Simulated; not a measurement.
Worked example: C2H4F2Si + C2H2FGe → C2H3F2Si + C2H3FGe

Species: C2H4F2Si `C=C[SiH](F)F`, singlet; C2H2FGe `C#[C][GeH][F]`, doublet; C2H3F2Si `[H]/[C]=C\[SiH](F)F`, doublet; C2H3FGe `C#[C][GeH2][F]`, singlet. A radical takes H: the energy is the difference in strength between the C–H bond broken and the Ge–H bond made.

Shapes, held fixed at every level: PBE0-D4/def2-TZVP. Flexible molecules stand in one conformer, not always the lowest. Programs: an electronic-structure code. The zero-point and thermal change to 298 K, harmonic and unscaled (PBE0-D4/def2-TZVP), is -11.7 kJ/mol.

At B2PLYP/def2-TZVPP; 1 Eh = 2625.50 kJ/mol:

| species | energy (Eh) |
| --- | --- |
| C2H4F2Si | -567.753677 |
| C2H2FGe | -2253.776510 |
| C2H3F2Si | -567.074014 |
| C2H3FGe | -2254.415848 |

Q: Work out ΔH(298 K) of the reaction at this level.

A: 
1. Products less reactants: (-567.074014) + (-2254.415848) − [(-567.753677) + (-2253.776510)] = 0.040325 Eh = +105.9 kJ/mol.
2. With the thermal change: +105.9 + (-11.7) = +94.2 kJ/mol.

Other levels give +63.2 (HF/def2-TZVPP) to +108.3 kJ/mol (SPW92/def2-TZVPP). No measured value is set beside it here. Spin contamination: C2H2FGe (⟨S²⟩ up to 0.80), C2H3F2Si (⟨S²⟩ up to 0.92). Open shells run unrestricted. Relativity is left out for Ge. Outer-core shells of Ge are correlated, in sets that cover them unevenly.

Run times: 36 timed runs behind this (inputs of 6 to 9 atoms) took 0.45 s to 10 min of wall time each (median 3 s), on 2 to 4 threads (processor not recorded). Among them: PBE0-D4/def2-TZVPP single point (4 runs), 1.1 to 4.4 s each; PBE0-D4/def2-TZVP vibrational analysis (4 runs), 24 s to 3.5 min each. The times give a sense of scale, and aren't a controlled comparison. The program was a development build.
